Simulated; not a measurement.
Values are calculated unless marked as measured or tabulated.
Es2+, configuration [Hg] 5f11 6p5 7s1 (not the ground configuration). Code: a radial shooting solver on a logarithmic mesh with Libxc functionals. Model: scalar-relativistic Kohn-Sham, PBE, spin-polarised, spherical densities, finite nucleus; open shells are filled with parallel spins first (spin-orbit coupling, left out, can overturn this in heavy ions); Fermi nuclear charge, rms radius 5.85 fm (estimated from 0.836 A^(1/3) + 0.57 fm).

Unscreened Slater integrals over Kohn-Sham orbitals (hartree). They are taken over the spin-up orbitals.

integral,value
"F0(7s,7s)",0.28745
"F0(7s,5f)",0.36131
"G3(7s,5f)",0.022474
"F0(7s,6p)",0.34722
"G1(7s,6p)",0.039860
"F0(7s,6s)",0.35687
"G0(7s,6s)",0.015703
"F0(5f,5f)",0.81730
"F2(5f,5f)",0.40275
"F4(5f,5f)",0.26203
"F6(5f,5f)",0.19207
"F0(5f,6p)",0.64132
"F2(5f,6p)",0.27992
"G2(5f,6p)",0.18186
"G4(5f,6p)",0.13417
"F0(5f,6s)",0.74685
"G3(5f,6s)",0.23169
"F0(6p,6p)",0.56566
"F2(6p,6p)",0.30939
"F0(6p,6s)",0.62180
"G1(6p,6s)",0.37977
"F0(6s,6s)",0.70795

Derived for the open shells (J is the average intra-shell exchange parameter used in DFT+U). 5f: F4/F2 = 0.651, F6/F2 = 0.477, J = (286 F2 + 195 F4 + 250 F6)/6435 = 0.03330 hartree. 6p: J = F2/5 = 0.06188 hartree.

The run behind this took 0.35 s of wall time on one thread (processor not recorded).
